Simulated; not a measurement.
def2 core potentials replace the inner electrons of Sn.

Cartesian coordinates (Å):
```xyz
33

C      0.7654     1.5100     2.9571
C     -0.1733     0.7068     2.4476
Sn    -0.1296     0.0985     0.4050
N     -0.8947     1.3584    -0.9997
C     -2.3182     1.4081    -1.2036
C     -0.2259     2.6093    -1.2419
N      1.8268     0.0078    -0.1732
C      2.1261    -0.1249    -1.5751
C      2.8133    -0.5913     0.6843
N     -1.2810    -1.5658     0.1486
C     -1.4679    -2.5090     1.2163
C     -1.3441    -2.1521    -1.1644
H      0.7264     1.8599     3.9960
H      1.6186     1.8587     2.3638
H     -1.0106     0.3910     3.0813
H     -2.7775     0.4393    -0.9538
H     -2.8240     2.1875    -0.5926
H     -2.5575     1.6291    -2.2627
H     -0.6015     3.4417    -0.6072
H      0.8559     2.5132    -1.0592
H     -0.3555     2.9282    -2.2951
H      3.0652     0.4045    -1.8325
H      1.3210     0.3123    -2.1857
H      2.2560    -1.1813    -1.8971
H      2.5354    -0.4844     1.7445
H      3.7998    -0.1023     0.5557
H      2.9691    -1.6750     0.4886
H     -2.4667    -2.9851     1.1529
H     -1.4102    -2.0142     2.1989
H     -0.7223    -3.3342     1.2192
H     -2.3315    -2.6238    -1.3399
H     -0.5778    -2.9392    -1.3358
H     -1.2095    -1.3815    -1.9401
```
Charge 0, spin multiplicity 1.

Problem. What is the computed HOMO, dipole moment, adiabatic ionisation energy (no zero-point term), HOMO–LUMO gap and total energy (PBE0-D3(BJ)/def2-SVP)?

Solution. 
```
Property                                                 Value
------------------------------------------------  ------------
HOMO                                                  -5.54 eV
dipole moment                                        0.234 e·Å
adiabatic ionisation energy (no zero-point term)       6.70 eV
HOMO–LUMO gap                                          5.06 eV
total energy                                      -695.0790 Ha
```
